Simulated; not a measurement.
Isolated molecules relaxed with PBE0-D4/def2-TZVP; ΔE leaves out vibrations. CCSD(T)/CBS adds triple-zeta CCSD(T) − MP2 to the extrapolated MP2 energy (def2 sets, frozen cores). This one scheme is used for every species. DFT in def2-TZVPP. HSE06 is defined as in plane-wave codes. Each species was taken in one conformer, which may not be the lowest.

`F[CH]([SiH3])[Al]([F])[Cl]` + CH₃OH → `O[CH2][Al]([F])[Cl]` + `FC[SiH3]`  (formal exchange of groups at the Al–C bond)

```json
{"level": "PBE-D4", "ΔE (kJ/mol)": "7.3"}
{"level": "HSE06-D4", "ΔE (kJ/mol)": "8.4"}
{"level": "CCSD/def2-SVP", "ΔE (kJ/mol)": "13.0"}
{"level": "CCSD/CBS(def2)", "ΔE (kJ/mol)": "9.5"}
```

Problem. What does CCSD(T)/CBS give? (Estimate.)

Solution. The program gave: +10.0 kJ/mol. The listed levels differ from it by -2.7, -1.6, 3.0, -0.5 kJ/mol.

Largest T1 diagnostic among the species: 0.012.

Leaving LDA and LC-ωPBE aside and taking each functional with its dispersion term where it has one, the values, not all of them listed here, spread over 3.1 kJ/mol, from B2PLYP to BHLYP-D4. The D4 term adds +3.0 kJ/mol with B3LYP and +1.9 kJ/mol with PBE0; it sums over pairs of atoms, weighted by their polarisabilities, and B3LYP, whose exchange is more repulsive, gets the larger term.

B3LYP here is the variant with VWN-RPA as its local correlation; programs differ in this.

CCSD(T)/CBS has its own doubt, a few kJ/mol and more with outer-core shells, so smaller differences from it don't rank the levels.

Wall times of runs on species here (6 to 10 atoms): PBE-D4/def2-TZVPP single point (4 runs), 1.4 to 3.8 s each; LC-wPBE/def2-TZVPP single point (3 runs), 2 to 4 s each; PBE0-D4/def2-TZVP relaxation (4 runs), 6 to 80 s each; PBE0-D4/def2-TZVP vibrational analysis (4 runs), 29 s to 2.9 min each. They ran on 2 to 4 threads of Arm Neoverse V1 or Arm Neoverse V2 (where recorded). Some hosts were shared, so the times are rough. The program was a development build.
